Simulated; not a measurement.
`[SiH3][Zn][Cl]` + dimethylamine → `C[N](C)[Zn][Cl]` + SiH₄ at 700 K and 1 bar (cleavage of the Zn–Si bond).

Program: an electronic-structure code. Geometries: PBE0-D4/def2-TZVP. ΔE: electronic, gas phase. CCSD(T)/CBS adds triple-zeta CCSD(T) − MP2 to the extrapolated MP2 energy (def2 sets, frozen cores). This one scheme is used for every species. Scalar relativity is left out up to krypton. One conformer a species, not always the lowest.

| species | CCSD(T)/CBS energy (Eh) | H − E (kJ/mol) | S (J/(mol·K)) |
| --- | --- | --- | --- |
| `[SiH3][Zn][Cl]` | -2529.09474 | 122.7 | 393.0 |
| `CNC` | -135.00321 | 296.9 | 352.4 |
| `C[N](C)[Zn][Cl]` | -2372.62212 | 294.3 | 481.4 |
| SiH₄ | -291.46306 | 115.5 | 252.9 |

H − E and S are ideal-gas, rigid-rotor, harmonic terms from PBE0-D4/def2-TZVP, for one conformer and one mirror image of each species. 1 Eh = 2625.50 kJ/mol, R = 8.31446 J/(mol·K).

By hand: ΔE, ΔH, ΔS and ΔG.

ΔE = (-2372.62212) + (-291.46306) − (-2529.09474) − (-135.00321) = 0.01277 Eh = 33.5 kJ/mol. Δ(H − E) = 294.3 + 115.5 − 122.7 − 296.9 = -9.8, so ΔH = 23.7 kJ/mol. ΔS = 481.4 + 252.9 − 393.0 − 352.4 = -11.1 J/(mol·K). ΔG = 23.7 − 700 × (-11.1)/1000 = 31.5 kJ/mol.

By hand: the equilibrium constant, and the temperature at which ΔG would vanish if ΔH and ΔS stayed fixed.

log₁₀ K = −ΔG/(RT ln 10) = -2.4. ΔH and −TΔS have one sign here, so there is no such temperature.

The number of gas molecules stays the same, so ΔS is small and ΔH decides. A doubt of 5 kJ/mol in ΔE shifts log₁₀ K by 0.4 here. Other conformers and mirror images would add mixing entropy, several J/(mol·K) or more a flexible species. Modes under 60 cm⁻¹, often nearly free rotors, make the harmonic entropy too high. These are equilibria of isolated gas molecules and say nothing of rates. Largest T1 diagnostic: 0.014 (customary marks: 0.02 for closed shells, 0.045 for open ones).

ΔS is within the doubt of such terms, so its sign, and with it that verdict, could turn.

Wall times of runs on species here (5 to 11 atoms): PBE0-D4/def2-TZVP relaxation (4 runs), 2 to 30 s each; PBE0-D4/def2-TZVP vibrational analysis (4 runs), 9 s to 1.9 min each. They ran on 2 to 8 threads of Arm Neoverse V2 (where recorded). Some hosts were shared, and the program was a development build.
